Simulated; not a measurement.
The aim was a calculation of H2ClSi, charge +1, singlet, at a GFN2-xTB geometry (a state made from the parent by changing its charge) with HF/def2-SV(P).

Here is a job for the program.
Input:
```yaml
crystal:
  periodic: [false, false, false]
  atoms:
    - {symbol: Si, position_ang: [-0.94269567, 0.01012546, -0.02707879]}
    - {symbol: Cl, position_ang: [0.98099277, -0.01053681, 0.02817887]}
    - {symbol: H, position_ang: [-1.17768367, 0.37868541, -0.03891938]}
    - {symbol: H, position_ang: [-1.75314884, -1.20128934, -0.03339030]}
basis:
  gaussian:
    orbitals: def2-SV_P_.json
hamiltonian:
  xc: hf
total_charge: 1
```
The basis file holds def2-SV(P) in the JSON format of the Basis Set Exchange.

What the program printed (banner, timings and long lists left out):

```
Functional definition: HF
388 factors; integrals over basis functions are off by at most 9.2e-4 eV
mean field evaluation 1: about -20298.8899 eV, gradient 2.1e1 eV
mean field evaluation 2: about -20298.8921 eV, gradient 2.1e1 eV
mean field evaluation 4: about -20300.3128 eV, gradient 1.4e0 eV
mean field evaluation 8: about -20300.3229 eV, gradient 3.2e-4 eV
mean field -20300.32294226 eV, -746.0231080748 hartree, gradient 1.3e-5 eV, S^2 0.000000; 0 other end points of the search recorded, 0 dependent functions left out
reference -20300.32294226 eV, -746.0231080748 hartree; 16, 16 occupied and 24, 24 virtual orbitals, 388 factors
Total energy: -20300.32294226 eV, -746.0231080748 hartree
```

Question: Diagnose this run.

Answer: Two atoms were placed far too close. The run ends without an error, but with the wrong result: -746.02311 Eh against -749.07590 Eh for the correct input (3.05 Eh). Mend: move them back to a bonding distance.
```diff
-    - {symbol: H, position_ang: [-1.17768367, 0.37868541, -0.03891938]}
+    - {symbol: H, position_ang: [-1.72598901, 1.23865864, -0.06654742]}
```
